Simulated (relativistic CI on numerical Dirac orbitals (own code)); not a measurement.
Calculated levels, Ac XV

Method of calculation: Dirac-Coulomb-Breit CI, orbitals from a KLI potential per configuration, a model potential for QED, unscaled Slater integrals (own radial code, finite nucleus).

Configurations in the expansion (outside the closed core [Kr] 4d10 4f14): 5s²5p⁶5d⁷, 5s²5p⁶5d⁶5f, 5s²5p⁵5d⁸, 5s²5p⁶5d⁶6s, 5s²5p⁶5d⁶6p, 5s²5p⁶5d⁶5g, 5s5p⁶5d⁸, 5s²5p⁵5d⁷5f, 5s²5p⁶5d⁵5f6s, 5s²5p⁶5d⁵6s6p, 5s²5p⁶5d⁶6d, 5s²5p⁶5d⁶7s, 5s²5p⁵5d⁷5g, 5s²5p⁵5d⁷6s, 5s5p⁶5d⁷5f, 5s²5p⁶5d⁶7p, 5s²5p⁶5d⁶6f, 5s²5p⁶5d⁶8s, 5s²5p⁶5d⁶8p, 5s²5p⁶5d⁶7f, 5s²5p⁶5d⁵6s², 5s²5p⁶5d⁴5f6s², 5s²5p⁶5d⁴6s²6p, 5s²5p⁶5d⁴5g6s², 5p⁶5d⁹, 5p⁵5d¹⁰, 5p⁶5d⁸6s, 5p⁵5d⁹6s. Double excitations out of closed p, d and f shells are left out; levels of such configurations are missing from the list, as are those of other unlisted configurations, and high levels can miss mixing partners. These lack a partner that the ground configuration has and come out too high: 5s²5p⁵5d⁷5f, 5s²5p⁵5d⁷5g.

The lowest level is 5s²5p⁶5d⁷ ⁴F9/2, with 67 % of that term; Hund's rules for 5s²5p⁶5d⁷ give ⁴F with J = 9/2, in agreement.

```
No.  Configuration  Term     J   E (eV)   %  Next component (%)     jj configuration (%)
  1      5s²5p⁶5d⁷    ⁴F   9/2   0.0000  67               29 ²G             5d5/2^3 (95)
  2      5s²5p⁶5d⁷    ²P   3/2   2.5794  48               25 ²D             5d5/2^3 (97)
  3      5s²5p⁶5d⁷    ²D   5/2   3.8419  43               26 ⁴P             5d5/2^3 (88)
  4      5s²5p⁶5d⁷    ⁴F   7/2   6.2570  89                9 ²G     5d3/2^3 5d5/2^4 (97)
  5      5s²5p⁶5d⁷    ²G   9/2   7.9623  36               35 ²H     5d3/2^3 5d5/2^4 (94)
  6      5s²5p⁶5d⁷    ⁴F   3/2   8.2195  39               33 ⁴P     5d3/2^3 5d5/2^4 (96)
  7      5s²5p⁶5d⁷    ⁴P   5/2   8.4355  60               29 ⁴F     5d3/2^3 5d5/2^4 (92)
  8      5s²5p⁶5d⁷    ⁴P   1/2   9.0782  55               44 ²P     5d3/2^3 5d5/2^4 (98)
  9      5s²5p⁶5d⁷    ²H  11/2   9.5526  99    1 5s²5p⁵5d⁷5f ²H     5d3/2^3 5d5/2^4 (99)
 10      5s²5p⁶5d⁷    ²G   7/2  10.5996  57               39 ²F     5d3/2^3 5d5/2^4 (91)
 11      5s²5p⁶5d⁷    ²F   5/2  11.8799  71               23 ²D     5d3/2^3 5d5/2^4 (92)
 12      5s²5p⁶5d⁷    ⁴F   3/2  14.5187  37               29 ²D     5d3/2^2 5d5/2^5 (66)
 13      5s²5p⁶5d⁷    ⁴F   5/2  14.5448  48               45 ²D     5d3/2^2 5d5/2^5 (92)
 14      5s²5p⁶5d⁷    ²D   3/2  15.8739  57               27 ²P     5d3/2^3 5d5/2^4 (66)
 15      5s²5p⁶5d⁷    ²H   9/2  16.1278  61               34 ²G     5d3/2^2 5d5/2^5 (98)
 16      5s²5p⁶5d⁷    ²P   1/2  16.1674  55               44 ⁴P     5d3/2^2 5d5/2^5 (98)
 17      5s²5p⁶5d⁷    ²F   7/2  17.0482  59               33 ²G     5d3/2^2 5d5/2^5 (89)
 18      5s²5p⁶5d⁷    ²D   5/2  22.1059  77               16 ²F     5d3/2^2 5d5/2^5 (94)
 19      5s²5p⁶5d⁷    ²D   3/2  24.1385  63               16 ⁴F       5d3/2 5d5/2^6 (91)
 20      5d⁶(5D)6s    ⁶D   9/2  70.6662  54               33 ⁴F          5d5/2^2 6s (84)
 21      5d⁶(5D)6s    ⁴D   7/2  72.5394  26               20 ²F          5d5/2^2 6s (89)
 22      5d⁶(3P)6s    ⁴P   5/2  72.5887  42               25 ⁶D          5d5/2^2 6s (86)
 23      5d⁶(3P)6s    ²P   3/2  73.6639  24               21 ⁴D          5d5/2^2 6s (87)
 24      5d⁶(5D)6s    ⁶D   1/2  75.5044  38               34 ⁴P          5d5/2^2 6s (62)
 25      5d⁶(5D)6s    ⁶D   7/2  76.1534  66               13 ⁴D  5d3/2^3 5d5/2^3 6s (82)
 26      5d⁶(5D)6s    ⁶D   9/2  77.3728  31               22 ²G  5d3/2^3 5d5/2^3 6s (82)
 27      5d⁶(5D)6s    ⁶D   3/2  77.7393  43               16 ⁴D  5d3/2^3 5d5/2^3 6s (82)
 28      5d⁶(5D)6s    ⁴D   5/2  78.0453  45               20 ⁶D  5d3/2^3 5d5/2^3 6s (89)
 29      5d⁶(5D)6s    ⁴D   7/2  78.5872  44               25 ⁴H  5d3/2^3 5d5/2^3 6s (97)
 30      5d⁶(5D)6s    ⁴D   1/2  78.6901  51               24 ²P  5d3/2^3 5d5/2^3 6s (83)
 31      5d⁶(3G)6s    ⁴G  11/2  78.9340  52               45 ⁴H  5d3/2^3 5d5/2^3 6s (99)
 32      5d⁶(3H)6s    ⁴H  13/2  79.1733  75               25 ²I  5d3/2^3 5d5/2^3 6s (97)
 33      5d⁶(3G)6s    ²G   9/2  80.2523  41               24 ⁴H  5d3/2^3 5d5/2^3 6s (95)
 34      5d⁶(3H)6s    ²H  11/2  80.4607  51               30 ²I  5d3/2^3 5d5/2^3 6s (99)
 35      5d⁶(3F)6s    ⁴F   5/2  80.6030  38               25 ²D  5d3/2^3 5d5/2^3 6s (82)
 36      5d⁶(3F)6s    ⁴F   3/2  80.8153  55               19 ²D  5d3/2^3 5d5/2^3 6s (93)
 37      5d⁶(3D)6s    ⁴D   7/2  80.8698  27               25 ⁴F  5d3/2^3 5d5/2^3 6s (94)
 38      5d⁶(3G)6s    ⁴G   5/2  81.2470  24               23 ⁴D  5d3/2^3 5d5/2^3 6s (91)
 39      5d⁶(3D)6s    ⁴D   3/2  82.5854  50               25 ⁴P  5d3/2^3 5d5/2^3 6s (77)
 40      5d⁶(3D)6s    ⁴D   5/2  82.7255  30               21 ⁶D  5d3/2^3 5d5/2^3 6s (55)
 41      5d⁶(3P)6s    ⁴P   1/2  82.9881  63               23 ⁴D  5d3/2^3 5d5/2^3 6s (83)
 42      5d⁶(1G)6s    ²G   9/2  83.2661  37               32 ⁴G  5d3/2^3 5d5/2^3 6s (82)
 43      5d⁶(1G)6s    ²G   7/2  83.5549  42               24 ⁴G  5d3/2^3 5d5/2^3 6s (83)
 44      5d⁶(3D)6s    ⁴D   1/2  83.6263  37               36 ²P  5d3/2^3 5d5/2^3 6s (56)
 45      5d⁶(3P)6s    ⁴P   5/2  84.0308  33               25 ⁴D  5d3/2^2 5d5/2^4 6s (59)
```

Energies count from the lowest computed level. Percentages are summed over parent terms; the parents shown are those of the largest component, closed shells are left out there. Filled j subshells are mostly left out of the jj labels.

The mean weight of the leading LS term, summed over parents, in these 45 levels is 50 %, and that of the leading jj configuration (from the same eigenvectors) 87 %, so jj coupling describes them better and the LS labels are nominal.

At this charge energies of transitions that change n are usually good to better than 1 %, and those within a shell (Δn = 0) to a few per cent. Terms inside the open d or f shell come out 10 to 20 % too wide with unscaled integrals. Levels and lines within the n = 5 or 6 shells can be off by up to 10 % or somewhat more, and those that change n by about 2 %, since core polarisation is missing.

LS names give the leading component of a level, which can be under half, so a name can repeat, a term be missing and a line seem to break the LS rules.

Timing: the run behind this took 9.9 s on one thread of Arm Neoverse V1. The host was shared with other jobs.
